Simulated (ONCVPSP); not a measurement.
**Si (Z = 14): ONCV pseudisation with PBE, scalar-relativistic reference atom.**

ONCVPSP 4.0.1 input, shortened (lines: element, Z, core and valence counts, functional; n l f; lmax; l rc ep ncon nbas qcut; lloc lpopt rc5 dvloc0; l nproj debl; icmod fcfact rcfact), PBE, scalar-relativistic:

```
  Si 14.00    3    2        4      upf
    1    0    2.00
    2    0    2.00
    2    1    6.00
    3    0    1.50
    3    1    2.50
    2
    0    1.45    0.00    4    9    3.90
    1    2.35    0.00    3    6    3.90
    2    2.20    0.29    5    8    4.90
    4    2    1.40    0.00
    0    3    1.40
    1    1    1.80
    2    2    2.40
    3    3.00    1.40
```

All-electron outer shells of the reference configuration (PBE, scalar-relativistic, ld1.x):

```
shell  level (eV)  outermost node (bohr)  outermost maximum (bohr)
   2s     -140.34                   0.15                      0.45
   2p      -96.40                      –                      0.39
   3s      -11.20                   0.72                      1.77
   3p       -4.38                   0.72                      2.14
```

(1) Estimate the cutoffs (Ha) at which the residual kinetic energy of the hardest occupied pseudo-wave falls to 1 and 0.1 mHa per electron.

(2) What does a ghost test show?

(3) Which valence shell sets the plane-wave cutoff?

(4) Tests: 3s2 3p2; 3s2 3p1; 3s2 3p0; 3s0 3p4. Which has the largest error in its energy relative to the reference configuration, and how large is it?

Results:

(1) 7.5 Ha and 24 Ha. The cutoffs count occupied waves only; projector 3 of the s channel, the hardest unoccupied one, needs 127 Ha at the loose tolerance.

(2) Ghosts flagged at negative energy: s at -126.0 eV; GHOST(+) flags only above 600 eV. A true bound ghost makes a file unfit for plane-wave use.

(3) 3s: 8 Ha for 1 mHa per electron, against 3 Ha for 3p.

(4) 3s0 3p4, with +3.6 meV (all-electron minus pseudo) on +10.39 eV.

Run time: the ONCVPSP run behind this needed 3.8 s on one thread (processor not recorded).
